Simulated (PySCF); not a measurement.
Spectra and structures to be paired. Theory: TDDFT CAM-B3LYP/def2-SVPD, vertical, gas phase, core orbitals frozen in the response (PySCF). Geometries: GFN2-xTB; one conformer of each isolated species. Triplets are in the Tamm–Dancoff approximation.

A. `COC(=O)c1nc(F)no1`
B. `FC(F)[C@H]1C=CC[SiH2]1`
C. `CCN(C)C#P`
D. `[Si]=S` [singlet]
E. `ClC(C#CC)=O`

Lowest singlet levels (six at most, fewer where fewer were computed) with oscillator strengths:

1. 4.98 eV (f 0.000); 5.65 eV (f 0.005); 6.02 eV (f 0.241); 6.64 eV (f 0.001); 6.70 eV (f 0.057); 7.15 eV (f 0.107); T1 4.10 eV
2. 3.11 eV (f 0.000); 4.54 eV (f 0.027); 5.44 eV (f 0.001); 5.46 eV (f 0.051); 6.43 eV (f 0.007); 6.52 eV (f 0.041); T1 2.75 eV
3. 3.76 eV (f 0.000); 4.05 eV (f 0.000 summed over 2 states); 4.34 eV (f 0.037 summed over 2 states); 5.89 eV (f 0.157); 7.35 eV (f 0.170 summed over 2 states); T1 3.10 eV
4. 6.98 eV (f 0.012); 7.18 eV (f 0.208); 7.50 eV (f 0.005); 7.61 eV (f 0.001); 7.92 eV (f 0.006); 8.07 eV (f 0.004); T1 4.47 eV
5. 4.46 eV (f 0.000); 4.93 eV (f 0.000); 5.63 eV (f 0.123); 6.27 eV (f 0.000); 6.39 eV (f 0.026); 6.77 eV (f 0.001); T1 4.09 eV

Problem. Which spectrum belongs to which structure?

Solution. 1 = A, 2 = C, 3 = D, 4 = B, 5 = E.
- A: S1 at 4.98 eV, HOMO-1→LUMO (90%); Löwdin shares by element: HOMO nitrogen 37% or more, carbon 31% or more, oxygen 12% or more (atoms not listed hold the other 20%); LUMO carbon 36% or more, oxygen 15% or more, nitrogen 14% or more (atoms not listed hold the other 35%); HOMO -10.47 and LUMO -1.53 eV; point group Cs, 1 of its 6 listed states under f = 0.0005.
- B: S1 at 6.98 eV, HOMO→LUMO (84%); Löwdin shares by element: HOMO carbon 80% or more (atoms not listed hold the other 19%); LUMO silicon 30%, carbon 22% or more, hydrogen 8% or more (atoms not listed hold the other 40%); HOMO -8.89 and LUMO 1.04 eV.
- C: S1 at 3.11 eV, HOMO→LUMO (98%); Löwdin shares by element: HOMO phosphorus 43%, carbon 24% or more, nitrogen 22%; LUMO phosphorus 53%, carbon 31% or more, nitrogen 6%; HOMO -6.91 and LUMO 0.36 eV.
- D: S1 at 3.76 eV, HOMO-1/HOMO→LUMO/LUMO+1 (≥85%); Löwdin shares by element: HOMO (one of a set within 0.03 eV) sulfur 75%, silicon 25%; LUMO (one of a set within 0.03 eV) silicon 70%, sulfur 30%; HOMO -9.31 and LUMO -1.47 eV; point group C∞v, 3 of its 8 listed states under f = 0.0005.
- E: S1 at 4.46 eV, HOMO→LUMO (86%); Löwdin shares by element: HOMO carbon 53% or more, chlorine 26%, oxygen 10%; LUMO carbon 59% or more, oxygen 25% (atoms not listed hold the other 16%); HOMO -9.71 and LUMO -1.09 eV.

A slash joins orbitals within 0.01 eV of each other, whose weights are summed (≥ marks a lower bound).

Cost: 5 timed runs behind this (TDDFT CAM-B3LYP/def2-SVPD; inputs of 2 to 16 atoms) took 1.1 to 80 s of wall time each (median 25 s), on one thread of Arm Neoverse V1 or Arm Neoverse V2 (where recorded). Some hosts were shared, so the times are rough.
